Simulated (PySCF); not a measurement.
A side-by-side comparison of computed properties.

First species: C₅H₂F₄O₂.
Atom-mapped SMILES: `[F:1][C:2]1=[CH:3][O:4][CH:5]=[C:6]([C:7]([F:8])([F:9])[F:10])[O:11]1` (hydrogens: H12 on C3; H13 on C5)

Second species: C4H14GeOSi.
SMILES: `CC(C)(C)[SiH2][O][GeH3]`

Levels: wB97X-D/def2-SVPD for dipole moment, HOMO energy, LUMO energy, HOMO–LUMO gap, static isotropic polarisability and electronic spatial extent ⟨r²⟩ about the centre of nuclear charge; TDDFT wB97X-D/def2-SVPD for lowest singlet excitation; PBE0-D3(BJ)/def2-SVP for rotational constant A and rotational constant C. Geometries: PBE0-D3(BJ)/def2-SVP. Each species is one conformer at its optimised geometry, gas phase, non-relativistic unless stated. Electronic properties by PySCF.

The conformers computed, where there is a choice (atom-mapped SMILES and torsion angles):
- `[F:1][C:2]1=[CH:3][O:4][CH:5]=[C:6]([C:7]([F:8])([F:9])[F:10])[O:11]1`: C5–C6–C7–F8 119°
- `[CH3:1][C:2]([CH3:3])([CH3:4])[SiH2:5][O:6][GeH3:7]`: C1–C2–Si5–O6 -179°, C2–Si5–O6–Ge7 -84°

Problem. Which has the higher dipole moment?

Solution. The first: 2.35 D against 1.16 D, a difference of 1.19 D.

Problem. Which has the higher LUMO energy?

Solution. The second: 1.57 eV against 0.72 eV, a difference of 0.85 eV.

Problem. Which has the higher S1 energy?

Solution. The second: 6.74 eV against 4.15 eV, a difference of 2.59 eV.

Problem. Which of the two has the higher rotational constant A, and by how much?

Solution. The second: 2.947 GHz against 2.055 GHz, a difference of 0.892 GHz.

Problem. Which has the higher rotational constant C?

Solution. The first: 0.631 GHz against 0.613 GHz, a difference of 0.018 GHz.

Problem. Which has the higher HOMO–LUMO gap?

Solution. The second: 10.88 eV against 9.01 eV, a difference of 1.87 eV.

Problem. Which has the higher static isotropic polarisability?

Solution. The second: 108.4 au against 64.7 au, a difference of 43.7 au.

Problem. Which of the two has the higher ⟨r²⟩, and by how much?

Solution. The second: 1902 bohr² against 1624 bohr², a difference of 278 bohr².

On the first: The polarisability is 9.59 Å³ as a volume (1 au = 0.148185 Å³), or 0.77 au for each of the 84 electrons. In wavenumbers S1 is 33500 cm⁻¹ (1 eV = 8065.54 cm⁻¹).

On the second: The dipole matches unit charges of opposite sign 0.24 Å apart (1 e·Å = 4.8032 D). The 10 singlets span 6.74 to 8.60 eV, and their oscillator strengths add up to 0.36. Relativistic effects, spin–orbit coupling among them, are left out although an element past zinc is present.

Wall times with 13 to 21 atoms in the input: TDDFT wB97X-D/def2-SVPD (2 runs), 70 s to 6.6 min each; PBE0-D3(BJ)/def2-SVP geometry optimisation (2 runs), 2.1 to 6.8 min each. They ran on one thread of Arm Neoverse V2 (where recorded). Each time covers all that its run computed. Some hosts were shared with other jobs.
